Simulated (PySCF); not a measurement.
[Ti(N(CH3)2)4] (charge 0, multiplicity 1)

The numbers are results of PBE-D3(BJ)/def2-TZVP // BP86-D3(BJ)/def2-SVP run with PySCF, not measurements.

```json
{
  "HOMO": "-4.59 eV",
  "dipole_moment": "0.001 e·Å",
  "HOMO–LUMO gap": "3.10 eV",
  "LUMO": "-1.50 eV",
  "charge on the central atom (Mulliken)": "0.78 e",
  "charge on the central atom (meta-Löwdin)": "1.03 e",
  "total_energy": "-1387.1649 Ha",
  "cost": "roughly 22 core-minutes"
}
```

```xyz
37

Ti     0.1781    -0.0160    -0.0566
N      1.5904    -0.2931     1.2088
C      2.5994     0.7442     1.3059
C      1.7657    -1.3742     2.1520
H      2.6446     1.1976     2.3290
H      3.6261     0.3608     1.0769
H      2.3823     1.5649     0.5878
H      2.7437    -1.9008     2.0119
H      1.7469    -1.0153     3.2131
H      0.9565    -2.1235     2.0389
N     -0.4448     1.7939     0.0426
C     -0.7069     2.7218    -1.0344
C     -0.6227     2.3606     1.3657
H     -1.7595     3.1027    -1.0152
H     -0.0420     3.6222    -0.9867
H     -0.5392     2.2352    -2.0163
H      0.0255     3.2583     1.5335
H     -1.6782     2.6856     1.5498
H     -0.3636     1.6123     2.1461
N      0.8339    -0.3660    -1.8234
C      2.2000    -0.5252    -2.2686
C     -0.1537    -0.5724    -2.8651
H      2.3905    -1.5469    -2.6869
H      2.4678     0.2033    -3.0753
H      2.9037    -0.3734    -1.4255
H     -0.0606     0.1758    -3.6929
H     -0.0691    -1.5856    -3.3346
H     -1.1809    -0.4831    -2.4491
N     -1.2715    -1.2035     0.3455
C     -1.1095    -2.5950    -0.0299
C     -2.5602    -0.8969     0.9242
H     -1.1697    -3.2823     0.8519
H     -1.8926    -2.9320    -0.7560
H     -0.1195    -2.7546    -0.5100
H     -3.4034    -1.1362     0.2264
H     -2.7496    -1.4779     1.8623
H     -2.6281     0.1815     1.1721
```
Charge 0, spin multiplicity 1.
